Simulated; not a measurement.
Ho2+, 65 electrons, occupied as [Xe] 4f11. Method: Dirac Kohn-Sham, PBE, spin-unpolarised, spherical densities, finite nucleus; open shells fill j = l - 1/2 first; Fermi nuclear charge, rms radius 5.2022 fm; computed with a radial shooting solver on a logarithmic mesh with Libxc functionals.

Spin-orbit splittings of the eigenvalues, e(l+1/2) - e(l-1/2), with zeta = 2 splitting/(2l+1) and mean radii in bohr:

| shell | occ. | splitting (eV) | zeta (eV) | <r> j=l-1/2 | <r> j=l+1/2 |
|---|---|---|---|---|---|
| 2p | 6 | 856.9 | 571.3 | 0.07290 | 0.08007 |
| 3p | 6 | 179.0 | 119.3 | 0.2191 | 0.2326 |
| 3d | 10 | 39.11 | 15.64 | 0.2054 | 0.2096 |
| 4p | 6 | 40.12 | 26.74 | 0.5286 | 0.5597 |
| 4d | 10 | 7.276 | 2.910 | 0.5903 | 0.6014 |
| 4f | 11 | 0.9780 | 0.2794 | 0.8343 | 0.8531 |
| 5p | 6 | 5.044 | 3.363 | 1.438 | 1.543 |
| 5d | 0 | 0.3409 | 0.1363 | 2.425 | 2.482 |

The calculation behind this took 0.22 s of wall time on one thread (processor not recorded).
